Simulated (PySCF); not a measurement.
PySCF input for the twist-boat conformer of 1,4-dioxane (C4H8O2), SMILES C1COCCO1, PBE0-D3(BJ)/def2-SVP. Geometry: PBE0-D3(BJ)/def2-SVP. The values are those of the twist-boat (D2, no centre of inversion), not of the lower-energy chair that the real molecule mainly adopts.

```python
import numpy as np
from pyscf import gto, scf, dft, df
from pyscf.hessian import thermo

mol = gto.M(
    atom='''
    C    -0.67313228    1.12980853   -0.34632452
    C     0.67313208    1.12980866    0.34632452
    O     1.43992702    0.00000013    0.00000000
    C     0.67313228   -1.12980853   -0.34632452
    C    -0.67313208   -1.12980866    0.34632452
    O    -1.43992702   -0.00000013    0.00000000
    H    -1.24630249    2.02662333   -0.06121024
    H    -0.51911083    1.17383572   -1.44310293
    H     1.24630212    2.02662355    0.06121023
    H     0.51911061    1.17383582    1.44310292
    H     0.51911084   -1.17383572   -1.44310292
    H     1.24630249   -2.02662333   -0.06121023
    H    -1.24630212   -2.02662355    0.06121023
    H    -0.51911062   -1.17383581    1.44310292
    ''',
    basis='def2-SVP',
    charge=0,
    spin=0,
    max_memory=1600,
    verbose=3,
)
mf = dft.RKS(mol, xc='pbe0').density_fit(auxbasis='def2-universal-jkfit')
mf.disp = 'd3bj'
mf.grids.level = 3
mf.conv_tol = 1e-11
mf.max_cycle = 100
mf.kernel()

# [left out here: the lines that compute and print the analytic Hessian (its translational invariance restored by hand, since the grid's response is missing), thermochemistry and intensities]
```

Log of the run:

```
[...]
Normal mode                   x     y     z       x     y     z       x     y     z
       0   C                -0.01 -0.04  0.04   -0.03  0.01 -0.02   -0.04 -0.01 -0.03
       1   C                 0.01 -0.04 -0.04    0.03  0.01  0.02   -0.04  0.01 -0.03
       2   O                -0.00  0.07  0.01   -0.04 -0.00 -0.00   -0.00  0.04  0.03
       3   C                -0.01 -0.04 -0.04    0.03 -0.01 -0.02    0.04  0.01 -0.03
       4   C                 0.01 -0.04  0.04   -0.03 -0.01  0.02    0.04 -0.01 -0.03
       5   O                -0.00  0.07 -0.01    0.04 -0.00 -0.00   -0.00 -0.04  0.03
       6   H                -0.28 -0.21 -0.00    0.26  0.23 -0.06    0.27  0.15  0.09
       7   H                 0.17  0.09  0.06   -0.26 -0.15 -0.06    0.28  0.14  0.02
       8   H                 0.28 -0.21  0.00   -0.26  0.23  0.06    0.27 -0.15  0.09
       9   H                -0.17  0.09 -0.06    0.26 -0.15  0.06    0.28 -0.14  0.02
      10   H                 0.17  0.09 -0.06    0.26  0.15 -0.06   -0.28 -0.14  0.02
      11   H                -0.28 -0.21  0.00   -0.26 -0.23 -0.06   -0.27 -0.15  0.09
      12   H                 0.28 -0.21 -0.00    0.26 -0.23  0.06   -0.27  0.15  0.09
      13   H                -0.17  0.09  0.06   -0.26  0.15  0.06   -0.28  0.14  0.02
Mode                                21                  22                  23
Irrep
Freq [cm^-1]                     1402.2897           1409.0807           1438.8263
Reduced mass [au]                   1.3369              1.3478              1.6307
Force const [Dyne/A]                1.5489              1.5767              1.9890
Char temp [K]                    2017.5826           2027.3534           2070.1507
Normal mode                   x     y     z       x     y     z       x     y     z
       0   C                -0.06 -0.04 -0.02    0.07  0.01  0.01   -0.09 -0.01 -0.01
       1   C                -0.06  0.04 -0.02   -0.07  0.01 -0.01    0.09 -0.01  0.01
       2   O                 0.02  0.00  0.00   -0.00  0.02  0.02   -0.02 -0.00 -0.00
       3   C                -0.06 -0.04  0.02    0.07  0.01 -0.01    0.09  0.01 -0.01
       4   C                -0.06  0.04  0.02   -0.07  0.01  0.01   -0.09  0.01  0.01
       5   O                 0.02  0.00 -0.00   -0.00  0.02 -0.02    0.02  0.00  0.00
       6   H                 0.27  0.12  0.15   -0.14 -0.11 -0.04    0.14  0.11  0.07
       7   H                 0.26  0.03  0.03   -0.35 -0.16 -0.04    0.32  0.08  0.04
       8   H                 0.27 -0.12  0.15    0.14 -0.11  0.04   -0.14  0.11 -0.07
       9   H                 0.26 -0.03  0.03    0.35 -0.16  0.04   -0.32  0.08 -0.04
      10   H                 0.26  0.03 -0.03   -0.35 -0.16  0.04   -0.32 -0.08  0.04
      11   H                 0.27  0.12 -0.15   -0.14 -0.11  0.04   -0.14 -0.11  0.07
      12   H                 0.27 -0.12 -0.15    0.14 -0.11 -0.04    0.14 -0.11 -0.07
      13   H                 0.26 -0.03 -0.03    0.35 -0.16 -0.04    0.32 -0.08 -0.04
Mode                                24                  25                  26
Irrep
Freq [cm^-1]                     1481.2964           1485.8559           1494.2973
Reduced mass [au]                   1.0882              1.1186              1.0784
Force const [Dyne/A]                1.4068              1.4551              1.4187
Char temp [K]                    2131.2558           2137.8158           2149.9611
Normal mode                   x     y     z       x     y     z       x     y     z
       0   C                 0.02 -0.03  0.02    0.00  0.04 -0.02   -0.02  0.02 -0.02
       1   C                -0.02 -0.03 -0.02    0.00 -0.04 -0.02   -0.02 -0.02 -0.02
       2   O                -0.00 -0.01 -0.01   -0.00 -0.00 -0.00    0.00 -0.02 -0.01
       3   C                 0.02 -0.03 -0.02    0.00  0.04  0.02    0.02 -0.02 -0.02
       4   C                -0.02 -0.03  0.02    0.00 -0.04  0.02    0.02  0.02 -0.02
       5   O                 0.00 -0.01  0.01   -0.00  0.00 -0.00   -0.00  0.02 -0.01
       6   H                 0.02  0.09 -0.32   -0.10 -0.13  0.29   -0.04 -0.11  0.31
       7   H                -0.12  0.32  0.00    0.10 -0.32 -0.01    0.14 -0.31 -0.00
       8   H                -0.02  0.09  0.32   -0.10  0.13  0.29   -0.04  0.11  0.31
       9   H                 0.12  0.32 -0.00    0.10  0.32 -0.01    0.14  0.31 -0.00
      10   H                -0.12  0.32 -0.00    0.10 -0.32  0.01   -0.14  0.31 -0.00
      11   H                 0.02  0.09  0.32   -0.10 -0.13 -0.29    0.04  0.11  0.31
      12   H                -0.02  0.09 -0.32   -0.10  0.13 -0.29    0.04 -0.11  0.31
      13   H                 0.12  0.32  0.00    0.10  0.32  0.01   -0.14 -0.31 -0.00
Mode                                27                  28                  29
Irrep
Freq [cm^-1]                     1504.2778           2996.3155           3012.8841
Reduced mass [au]                   1.0929              1.0718              1.0751
Force const [Dyne/A]                1.4571              5.6694              5.7498
Char temp [K]                    2164.3208           4311.0309           4334.8694
Normal mode                   x     y     z       x     y     z       x     y     z
       0   C                -0.00 -0.03  0.02   -0.00  0.01 -0.04    0.00 -0.01  0.04
       1   C                 0.00 -0.03 -0.02    0.00  0.01  0.04   -0.00 -0.01 -0.04
       2   O                -0.00  0.00 -0.00   -0.00  0.00  0.00    0.00 -0.00 -0.00
       3   C                 0.00  0.03  0.02   -0.00  0.01  0.04   -0.00  0.01  0.04
       4   C                -0.00  0.03 -0.02    0.00  0.01 -0.04    0.00  0.01 -0.04
       5   O                 0.00 -0.00  0.00   -0.00  0.00 -0.00   -0.00  0.00  0.00
       6   H                 0.02  0.09 -0.31    0.05 -0.08 -0.03   -0.05  0.07  0.03
       7   H                -0.07  0.35  0.02   -0.06 -0.01  0.47    0.07  0.01 -0.47
       8   H                -0.02  0.09  0.31   -0.05 -0.08  0.03    0.05  0.07 -0.03
       9   H                 0.07  0.35 -0.02    0.06 -0.01 -0.47   -0.07  0.01  0.47
      10   H                 0.07 -0.35  0.02   -0.06 -0.01 -0.47   -0.07 -0.01 -0.47
      11   H                -0.02 -0.09 -0.31    0.05 -0.08  0.03    0.05 -0.07  0.03
      12   H                 0.02 -0.09  0.31   -0.05 -0.08 -0.03   -0.05 -0.07 -0.03
      13   H                -0.07 -0.35 -0.02    0.06 -0.01  0.47    0.07 -0.01  0.47
Mode                                30                  31                  32
Irrep
Freq [cm^-1]                     3013.9858           3017.9156           3107.2951
Reduced mass [au]                   1.0701              1.0661              1.0995
Force const [Dyne/A]                5.7272              5.7208              6.2550
Char temp [K]                    4336.4546           4342.1086           4470.7058
Normal mode                   x     y     z       x     y     z       x     y     z
       0   C                 0.00 -0.01  0.03    0.00 -0.01  0.03    0.02 -0.03 -0.02
       1   C                 0.00  0.01  0.03    0.00  0.01  0.03    0.02  0.03 -0.02
       2   O                -0.00  0.00 -0.00    0.00  0.00 -0.00   -0.00  0.00 -0.00
       3   C                 0.00 -0.01 -0.03   -0.00  0.01  0.03    0.02 -0.03  0.02
       4   C                 0.00  0.01 -0.03   -0.00 -0.01  0.03    0.02  0.03  0.02
       5   O                -0.00 -0.00  0.00    0.00 -0.00 -0.00   -0.00  0.00  0.00
       6   H                -0.07  0.12  0.05   -0.09  0.14  0.05   -0.24  0.37  0.12
       7   H                 0.06  0.01 -0.46    0.06  0.00 -0.45   -0.01 -0.01  0.13
       8   H                -0.07 -0.12  0.05   -0.09 -0.14  0.05   -0.24 -0.37  0.12
       9   H                 0.06 -0.01 -0.46    0.06 -0.00 -0.45   -0.01  0.01  0.13
      10   H                 0.06  0.01  0.46   -0.06 -0.00 -0.45   -0.01 -0.01 -0.13
      11   H                -0.07  0.12 -0.05    0.09 -0.14  0.05   -0.24  0.37 -0.12
      12   H                -0.07 -0.12 -0.05    0.09  0.14  0.05   -0.24 -0.37 -0.12
      13   H                 0.06 -0.01  0.46   -0.06  0.00 -0.45   -0.01  0.01 -0.13
Mode                                33                  34                  35
Irrep
Freq [cm^-1]                     3108.6158           3109.9015           3111.0291
Reduced mass [au]                   1.0944              1.1021              1.0952
Force const [Dyne/A]                6.2311              6.2799              6.2454
Char temp [K]                    4472.6060           4474.4558           4476.0783
Normal mode                   x     y     z       x     y     z       x     y     z
       0   C                -0.02  0.03  0.02   -0.02  0.03  0.02    0.02 -0.03 -0.02
       1   C                 0.02  0.03 -0.02   -0.02 -0.03  0.02   -0.02 -0.03  0.02
       2   O                -0.00 -0.00  0.00   -0.00 -0.00 -0.00    0.00 -0.00 -0.00
       3   C                -0.02  0.03 -0.02    0.02 -0.03  0.02   -0.02  0.03 -0.02
       4   C                 0.02  0.03  0.02    0.02  0.03  0.02    0.02  0.03  0.02
       5   O                -0.00 -0.00 -0.00    0.00  0.00 -0.00   -0.00  0.00 -0.00
       6   H                 0.25 -0.38 -0.12    0.24 -0.36 -0.12   -0.25  0.38  0.12
       7   H                 0.01  0.00 -0.09    0.02  0.01 -0.16   -0.01 -0.00  0.08
       8   H                -0.25 -0.38  0.12    0.24  0.36 -0.12    0.25  0.38 -0.12
       9   H                -0.01  0.00  0.09    0.02 -0.01 -0.16    0.01 -0.00 -0.08
      10   H                 0.01  0.00  0.09   -0.02 -0.01 -0.16    0.01  0.00  0.08
      11   H                 0.25 -0.38  0.12   -0.24  0.36 -0.12    0.25 -0.38  0.12
      12   H                -0.25 -0.38 -0.12   -0.24 -0.36 -0.12   -0.25 -0.38 -0.12
      13   H                -0.01  0.00 -0.09   -0.02  0.01 -0.16   -0.01  0.00 -0.08
temperature 298.1500 [K]
pressure 101325.00 [Pa]
Rotational constants [GHz] 5.17717 4.60956 2.82484
Symmetry number 4
Zero-point energy (ZPE) 0.12275 [Eh]   322291.555 [J/mol]
                           tot       elec      trans        rot        vib
Entropy [J/mol/K]       300.511      0.000    164.601     97.130     38.779
Cv [J/mol/K]             82.578      0.000     12.472     12.472     57.635
Cp [J/mol/K]             90.892      0.000     20.786     12.472     57.635
Internal energy [J/mol]                      3718.434   3718.434 329261.183
Internal energy [Eh]   -306.95575  -307.08399
Enthalpy [J/mol]                             6197.391   3718.434 329261.183
Enthalpy [Eh]          -306.95480
Gibbs free energy [J/mol]                  -42878.335 -25241.007 317699.122
Gibbs free energy [Eh] -306.98893
mode   freq/cm-1   IR/(km/mol)
   1      100.29        17.402
   2      295.53         0.000
   3      298.91         1.992
   4      471.32         0.000
   5      510.95         2.250
   6      596.14         1.404
   7      870.78         0.000
   8      882.49         1.390
   9      908.31        25.192
  10      928.44        71.979
  11     1056.70         0.000
  12     1085.70         0.827
  13     1114.42         2.115
  14     1142.23         0.000
  15     1203.21        20.630
  16     1226.40       168.123
  17     1256.50        21.276
  18     1278.80         1.458
  19     1294.12       110.748
  20     1313.47         0.000
  21     1354.37         0.000
  22     1402.29         2.549
  23     1409.08        23.755
  24     1438.83         0.000
  25     1481.30         0.020
  26     1485.86         4.520
  27     1494.30         5.009
  28     1504.28         0.000
  29     2996.32        53.953
  30     3012.88         0.000
  31     3013.99         0.108
  32     3017.92       160.633
  33     3107.30        19.934
  34     3108.62        89.435
  35     3109.90        26.224
  36     3111.03         0.000
max |gradient| / (hartree/bohr): 8.005783105521569e-05
APT charges: [ 0.4553  0.4553 -0.719   0.4553  0.4553 -0.719  -0.0258 -0.07   -0.0258
 -0.07   -0.07   -0.0258 -0.0258 -0.07  ]
```

The calculation finished and met its thresholds.

Cost: very roughly 5 core-minutes.
